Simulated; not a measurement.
All-electron atom: the rutherfordium ion Rf6+ in [Xe] 4f14 5d10 5f12 6s1 6p6 6f1 (not the ground configuration). Calculated with a radial shooting solver on a logarithmic mesh with Libxc functionals: scalar-relativistic Kohn-Sham, BP86, spin-polarised, spherical densities, finite nucleus; open shells are filled with parallel spins first (spin-orbit coupling, left out, can overturn this in heavy ions); Fermi nuclear charge, rms radius 5.95 fm (estimated from 0.836 A^(1/3) + 0.57 fm).

Unscreened Slater integrals over Kohn-Sham orbitals (cm^-1). They are taken over the spin-up orbitals. Empty in this configuration: 6d.

| integral | value |
|---|---|
| F0(6f,6f) | 74190 |
| F2(6f,6f) | 40621 |
| F4(6f,6f) | 27641 |
| F6(6f,6f) | 20703 |
| F0(6f,5f) | 94541 |
| F2(6f,5f) | 19935 |
| F4(6f,5f) | 8636.5 |
| F6(6f,5f) | 5315.9 |
| G0(6f,5f) | 4978.2 |
| G2(6f,5f) | 5962.4 |
| G4(6f,5f) | 4830.3 |
| G6(6f,5f) | 3866.2 |
| F0(6f,6p) | 90204 |
| F2(6f,6p) | 30680 |
| G2(6f,6p) | 12248 |
| G4(6f,6p) | 8960.7 |
| F0(6f,6s) | 92210 |
| G3(6f,6s) | 4150.5 |
| F0(6f,6d) | 86336 |
| F2(6f,6d) | 38724 |
| F4(6f,6d) | 23660 |
| G1(6f,6d) | 36573 |
| G3(6f,6d) | 23401 |
| G5(6f,6d) | 17028 |
| F0(5f,5f) | 227080 |
| F2(5f,5f) | 115470 |
| F4(5f,5f) | 76562 |
| F6(5f,5f) | 56684 |
| F0(5f,6p) | 171080 |
| F2(5f,6p) | 72870 |
| G2(5f,6p) | 39623 |
| G4(5f,6p) | 30920 |
| F0(5f,6s) | 196170 |
| G3(5f,6s) | 55714 |
| F0(5f,6d) | 139070 |
| F2(5f,6d) | 47308 |
| F4(5f,6d) | 25052 |
| G1(5f,6d) | 19289 |
| G3(5f,6d) | 16915 |
| G5(5f,6d) | 13539 |
| F0(6p,6p) | 148560 |
| F2(6p,6p) | 82095 |
| F0(6p,6s) | 161070 |
| G1(6p,6s) | 98911 |
| F0(6p,6d) | 127510 |
| F2(6p,6d) | 65478 |
| G1(6p,6d) | 74507 |
| G3(6p,6d) | 47603 |
| F0(6s,6s) | 179550 |
| F0(6s,6d) | 133940 |
| G2(6s,6d) | 38486 |
| F0(6d,6d) | 114780 |
| F2(6d,6d) | 63020 |
| F4(6d,6d) | 43125 |

Derived for the open shells (J is the average intra-shell exchange parameter used in DFT+U). 5f: F4/F2 = 0.663, F6/F2 = 0.491, J = (286 F2 + 195 F4 + 250 F6)/6435 = 9654 cm^-1. 6f: F4/F2 = 0.680, F6/F2 = 0.510, J = (286 F2 + 195 F4 + 250 F6)/6435 = 3447 cm^-1.

Timing: the calculation behind this took 0.37 s (wall time) on one thread (processor not recorded).
